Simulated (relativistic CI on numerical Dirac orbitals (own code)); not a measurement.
# Electric-dipole transitions in Ac81+

These numbers are calculated, not measured: Dirac-Coulomb-Breit CI, KLI orbitals optimised for each configuration, a model potential for QED, unscaled Slater integrals (own radial code, finite nucleus).

CI space (outside the closed core 1s2): 2s2 2p4, 2s 2p5, 2p6, 2s2 2p3 3s, 2p5 3s, 2s2 2p3 3p, 2p5 3p, 2s2 2p3 3d, 2p5 3d, 2s 2p4 3s, 2s 2p4 3p, 2s 2p4 3d, 2s2 2p3 4s, 2s2 2p3 4p, 2s2 2p3 4d, 2s2 2p3 4f. Levels of other configurations are missing.

```
λ vac (nm)                  Lower                   Upper   A (s⁻¹)  E lower (eV)  E upper (eV)
   0.06696       2s2 2p4 3P_2 [1]  2s2 2p3 4d 3D°_3 [129]  1.81e+15           0.0       18517.3
   0.07198       2s2 2p4 3P_1 [3]  2s2 2p3 3d 3D°_2 [170]  1.56e+15        3355.1       20580.9
   0.07202       2s2 2p4 3P_1 [3]  2s2 2p3 3d 3D°_1 [169]  2.63e+15        3355.1       20570.6
   0.07205       2s2 2p4 1D_2 [4]  2s2 2p3 3d 3D°_2 [170]  1.60e+15        3372.8       20580.9
   0.07210       2s2 2p4 1D_2 [4]  2s2 2p3 3d 3F°_3 [168]  3.14e+15        3372.8       20568.2
   0.07228       2s2 2p4 3P_2 [1]   2s2 2p3 3d 3P°_1 [68]  4.01e+15           0.0       17154.0
   0.07231       2s2 2p4 3P_2 [1]   2s2 2p3 3d 3D°_2 [67]  3.87e+15           0.0       17146.8
   0.07231       2s2 2p4 1S_0 [2]   2s2 2p3 3d 3D°_1 [70]  4.08e+15          81.3       17226.4
   0.07233       2s2 2p4 3P_2 [1]   2s2 2p3 3d 3F°_3 [66]  3.53e+15           0.0       17142.6
   0.07238       2s 2p5 3P°_2 [5]    2s 2p4 3d 3D_2 [196]  3.78e+15        3907.8       21037.8
   0.07240       2s 2p5 3P°_2 [5]    2s 2p4 3d 3F_3 [195]  2.77e+15        3907.8       21033.2
   0.07240       2s 2p5 3P°_2 [5]    2s 2p4 3d 3P_1 [194]  3.99e+15        3907.8       21031.7
   0.07244       2s 2p5 1P°_1 [6]    2s 2p4 3d 3F_2 [200]  3.95e+15        4019.6       21135.8
   0.07262       2s 2p5 3P°_2 [5]    2s 2p4 3d 5F_3 [190]  1.51e+15        3907.8       20981.1
   0.07510       2s2 2p4 1D_2 [4]   2s 2p4 3p 3D°_3 [153]  1.11e+15        3372.8       19883.0
   0.07530       2s2 2p4 3P_2 [1]    2s 2p4 3p 3D°_3 [44]  1.16e+15           0.0       16464.6
   0.08807       2s2 2p4 3P_1 [3]   2s2 2p3 3d 3P°_2 [83]  2.01e+15        3355.1       17433.1
   0.08815       2s2 2p4 1D_2 [4]   2s2 2p3 3d 3F°_3 [84]  2.36e+15        3372.8       17437.2
   0.08819       2s2 2p4 3P_0 [7]  2s2 2p3 3d 3D°_1 [177]  6.32e+15        6772.9       20831.9
   0.08824       2s 2p5 3P°_2 [5]    2s 2p4 3d 3D_3 [115]  2.90e+15        3907.8       17959.2
   0.08837       2s2 2p4 3P_1 [3]   2s2 2p3 3d 3S°_1 [78]  2.97e+15        3355.1       17385.0
   0.08844       2s2 2p4 1D_2 [4]   2s2 2p3 3d 1D°_2 [80]  4.15e+15        3372.8       17392.5
   0.08845       2s2 2p4 3P_1 [3]   2s2 2p3 3d 3D°_2 [77]  3.87e+15        3355.1       17372.4
   0.08845       2s2 2p4 1D_2 [4]   2s2 2p3 3d 1F°_3 [79]  3.69e+15        3372.8       17389.6
   0.08847       2s2 2p4 3P_2 [1]   2s2 2p3 3d 3D°_3 [25]  5.06e+15           0.0       14013.6
   0.08859       2s2 2p4 3P_2 [1]   2s2 2p3 3d 3D°_2 [24]  2.25e+15           0.0       13995.0
   0.08872       2s 2p5 1P°_1 [6]    2s 2p4 3d 1D_2 [118]  5.21e+15        4019.6       17993.7
   0.08884       2s 2p5 1P°_1 [6]    2s 2p4 3d 1P_1 [117]  3.45e+15        4019.6       17975.8
   0.08885       2s 2p5 3P°_2 [5]    2s 2p4 3d 3P_2 [108]  4.12e+15        3907.8       17861.8
   0.08888       2s2 2p4 1S_0 [2]   2s2 2p3 3d 3D°_1 [26]  3.13e+15          81.3       14031.5
   0.08895       2s 2p5 3P°_2 [5]    2s 2p4 3d 3P_1 [107]  2.01e+15        3907.8       17846.9
   0.08895       2s 2p5 3P°_2 [5]    2s 2p4 3d 3D_3 [106]  2.94e+15        3907.8       17846.8
   0.21476   2s2 2p3 3p 3D_2 [14]  2s2 2p3 4d 3F°_3 [124]  2.34e+14       12638.5       18411.6
   0.25293   2s2 2p3 3p 3D_3 [15]  2s2 2p3 4d 3F°_4 [127]  3.15e+14       13603.3       18505.2
   0.25434   2s2 2p3 3p 3P_2 [17]  2s2 2p3 4d 3D°_3 [129]  2.57e+14       13642.5       18517.3
   0.25918  2s2 2p3 3d 3D°_2 [19]   2s2 2p3 4f 3F_3 [131]  5.12e+14       13753.6       18537.4
   0.25957  2s2 2p3 3d 3F°_3 [20]   2s2 2p3 4f 3G_4 [132]  6.18e+14       13763.0       18539.6
   0.25983  2s2 2p3 3d 3D°_1 [21]   2s2 2p3 4f 3F_2 [133]  3.99e+14       13768.6       18540.3
   0.26932  2s2 2p3 3d 3F°_4 [23]   2s2 2p3 4f 3G_5 [136]  6.39e+14       13979.7       18583.2
   0.27018  2s2 2p3 3d 3D°_2 [24]   2s2 2p3 4f 3F_3 [137]  5.30e+14       13995.0       18583.9
   0.27136  2s2 2p3 3d 3D°_3 [25]   2s2 2p3 4f 3F_4 [135]  5.75e+14       14013.6       18582.6
   0.27207  2s2 2p3 3d 3D°_1 [26]   2s2 2p3 4f 1D_2 [138]  5.16e+14       14031.5       18588.7
   0.30845       2s2 2p4 3P_2 [1]        2s 2p5 1P°_1 [6]  1.16e+14           0.0        4019.6
   0.31727       2s2 2p4 3P_2 [1]        2s 2p5 3P°_2 [5]  6.48e+13           0.0        3907.8
    1.0954  2s2 2p3 3s 3P°_2 [11]    2s2 2p3 3p 3D_3 [15]  1.00e+13       12471.4       13603.3
```

Terms are leading LS components. Brackets give the number of a level in order of energy, since labels repeat. The list gives strong lines, with weight on those to low levels, without lines whose two gauges differ by over a factor of 2.5, among the lowest 200 of 342 levels, so that lines to higher ones, which can be the strongest, are missing. Levels whose partners in the same complex of configurations lie outside the list can be far off, and so can their lines. Rates are taken at the computed energies, electric ones in the length gauge.

At this charge energies of transitions that change n are usually good to better than 1 %, and those within a shell (Δn = 0) to a few per cent.

Task: From the table, what is the radiative lifetime of 2s2 2p3 4d 3D°_3?

Result: The listed rates from this level add up to about 2.07e+15 s⁻¹, 97 % of its decay; with all channels τ = 4.69e-16 s.

LS names give the leading component of a level, which can be under half, so a name can repeat, a term be missing and a line seem to break the LS rules.

Time and hardware: the run behind this took 1.5 s on one thread (processor not recorded).
